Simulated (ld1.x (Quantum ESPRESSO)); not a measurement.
## Pseudopotential generation for Np (Z = 93): PAW, PBE, scalar-relativistic.

* Element: Np
* Generator: ld1.x (Quantum ESPRESSO) 7.5
* Type: PAW
* Functional: PBE
* Relativity: scalar-relativistic
* Frozen core: [Rn]
* Valence charge: 7
* Reference configuration: 5f4 6d1 7s1.5 7p0 (charge +0.5)
* Partial waves: 7s (bound): rcut 2.25, rcutus 2.90 bohr; 7s channel at 0.4 Ry: rcut 2.25, rcutus 2.90 bohr; 7p (bound, empty): rcut 3.05, rcutus 4.00 bohr; 7p channel at 0.5 Ry: rcut 3.05, rcutus 4.00 bohr; 6d (bound): rcut 2.25, rcutus 2.35 bohr; 6d channel at 3.95 Ry: rcut 2.25, rcutus 2.35 bohr; 5f (bound): rcut 1.25, rcutus 1.50 bohr; 5f channel at -0.1 Ry: rcut 1.25, rcutus 1.50 bohr
* Local potential: all-electron potential smoothed inside 3.60 bohr (lloc = -1)
* Core correction: Bessel-smoothed model core, default radius (core density twice the valence density)
* Augmentation charge: PSQ, inside the norm-conserving radii

All-electron outer shells of the reference configuration (PBE, scalar-relativistic, ld1.x):

| shell | level (eV) | outermost node (bohr) | outermost maximum (bohr) |
| --- | --- | --- | --- |
| 6s | -52.91 | 0.76 | 1.32 |
| 6p | -26.95 | 0.87 | 1.58 |
| 5f | -7.21 | 0.43 | 1.02 |
| 7s | -6.79 | 1.71 | 3.34 |
| 6d | -4.97 | 1.05 | 2.32 |
| 7p | -3.16 | 2.16 | 4.62 |

Q: Does this generation succeed?

A: No. ld1.x (Quantum ESPRESSO) 7.5 stopped with "new_paw_hamiltonian: negative rho": the spherical valence density built from the smooth waves and the augmentation charge turned negative at some radius.

Cost: the run behind this lasted 0.19 s of wall time on one thread (processor not recorded).
